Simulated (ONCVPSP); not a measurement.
# Scattering properties, ONCV potential for vanadium

vanadium, optimised norm-conserving Vanderbilt (ONCV), made with ONCVPSP 4.0.1 (PBE, scalar-relativistic). Core [Ne], reference 3s2 3p6 3d3 4s2. Waves: 3s+4s: rc 1.80 bohr, ncon 5, nbas 10, qcut 7.4 1/bohr, 2 projectors; 3p: rc 1.60 bohr, ncon 4, nbas 8, qcut 9.9 1/bohr, 1 projector; 3d: rc 1.90 bohr, ncon 4, nbas 9, qcut 6.6 1/bohr, 2 projectors, debl 3.3 Ha. Local part: polynomial inside 1.55 bohr (lpopt 5, dvloc0 3 Ha). Core correction: Teter function, fcfact 2.25, rcfact 1.75.

The phase is arctan(r·R′/R) of the radial function R(r), unwrapped; energies in Ha, scanned from -4 to 5 Ha. A pole is an energy at which the radial function vanishes at the test radius. The pseudo phase is shifted by a multiple of π to meet the all-electron one at the reference energy, and phase errors are pseudo minus all-electron; the curves can meet again beyond the range given. Levels narrower than the energy grid can be missing from the lists of poles.

For each channel, where are the poles, and over which energies does the pseudopotential scatter like the atom?

```
channel  radius (bohr)  reference energy (Ha)  poles, all-electron  poles, pseudo  unbroken range about the reference energy with phases within 0.05 rad  phase error 1 Ha above the reference energy (rad)
      s           1.83                  -0.17          -2.41, 4.17    -2.41, 4.17                                                        the whole range                                             +0.000
      p           1.63                  -1.62                -1.12          -1.11                                                              below 0.5                                             +0.010
      d           1.93                  -0.19           0.18, 4.60     0.19, 4.69                                                        the whole range                                             +0.011
```

Phases in the s channel:

```tsv
E (Ha)	all-electron	pseudo
-3.98	1.246	1.246
-3.74	1.212	1.212
-3.50	1.161	1.161
-3.26	1.066	1.066
-3.02	0.815	0.815
-2.78	-0.412	-0.412
-2.54	-1.426	-1.426
-2.30	-1.645	-1.645
-2.06	-1.742	-1.742
-1.82	-1.806	-1.806
-1.58	-1.861	-1.861
-1.34	-1.916	-1.916
-1.10	-1.977	-1.977
-0.86	-2.050	-2.050
-0.62	-2.146	-2.146
-0.38	-2.278	-2.278
-0.14	-2.470	-2.470
0.10	-2.755	-2.755
0.34	-3.141	-3.141
0.58	-3.549	-3.549
0.82	-3.873	-3.873
1.06	-4.095	-4.095
1.30	-4.244	-4.244
1.54	-4.347	-4.347
1.78	-4.422	-4.422
2.02	-4.479	-4.479
2.26	-4.524	-4.524
2.50	-4.561	-4.561
2.74	-4.591	-4.591
2.98	-4.617	-4.617
3.22	-4.640	-4.640
3.46	-4.661	-4.660
3.70	-4.679	-4.679
3.94	-4.697	-4.697
4.18	-4.713	-4.713
4.42	-4.729	-4.729
4.66	-4.745	-4.745
4.90	-4.761	-4.761
```

Timing: the ONCVPSP run behind this needed 5.7 s of wall time on one thread (processor not recorded).
